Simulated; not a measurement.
Starting geometry of a relaxation: O4Si4, start arrangement: square antiprism, atoms in the order Si-O-Si-O-Si-O-Si-O.

```xyz
8

Si     1.2264     0.0000     0.7284
O      0.0000     1.2264     0.7284
Si    -1.2264     0.0000     0.7284
O      0.0000    -1.2264     0.7284
Si     0.8672     0.8672    -0.7284
O     -0.8672     0.8672    -0.7284
Si    -0.8672    -0.8672    -0.7284
O      0.8672    -0.8672    -0.7284
```
Charge 0, spin multiplicity 1.

### Question
Does this structure survive relaxation with PBE0/def2-SVP, restricted, and what comes out?

### Answer
After 7 energy evaluations the energy has fallen by 21.20 eV and the atoms rearrange to a network that is three-dimensional, 12 bonds (4 O with 3 neighbours, 4 Si with 3 neighbours). Against the start: the same 12 Si–O bonds are kept, while the short contacts Si1–Si5 and Si3–Si7 open up (1.73 → 2.79 Å) as the antiprism twists into a distorted cube. The end point (Td): minimum.

Final geometry:
Distances (Å): Si1–O2 1.859, Si1–O4 1.859, Si1–O8 1.859, O2–Si3 1.859, O2–Si5 1.859, Si3–O4 1.859, Si3–O6 1.859, O4–Si7 1.859, Si5–O6 1.859, Si5–O8 1.859, O6–Si7 1.859, Si7–O8 1.859; angles (°): O2–Si1–O4 82.4, O2–Si1–O8 82.4, O4–Si1–O8 82.4, Si1–O2–Si3 97.1, Si1–O2–Si5 97.1, Si3–O2–Si5 97.1, O2–Si3–O4 82.4, O2–Si3–O6 82.4, O4–Si3–O6 82.4, Si1–O4–Si3 97.1, Si1–O4–Si7 97.1, Si3–O4–Si7 97.1, O2–Si5–O6 82.4, O2–Si5–O8 82.4, O6–Si5–O8 82.4, Si3–O6–Si5 97.1, Si3–O6–Si7 97.1, Si5–O6–Si7 97.1, O4–Si7–O6 82.4, O4–Si7–O8 82.4, O6–Si7–O8 82.4, Si1–O8–Si5 97.1, Si1–O8–Si7 97.1, Si5–O8–Si7 97.1.

Another start of this set ends 0.391 eV lower at this level (three-dimensional, 8 bonds (4 O with 2 neighbours, 4 Si with 2 neighbours); D2d). The multiplicity was held at 1; other spin states were not compared, and one may lie lower. Bonds are judged by distance (1.2 times the sum of covalent radii, 1.32 for bridging hydrogen, 1.5 where pieces are held stiffly; atoms across a flat four-ring of two O, N, S or halogen bridges, and doubly bridged s-block atoms, are not joined).
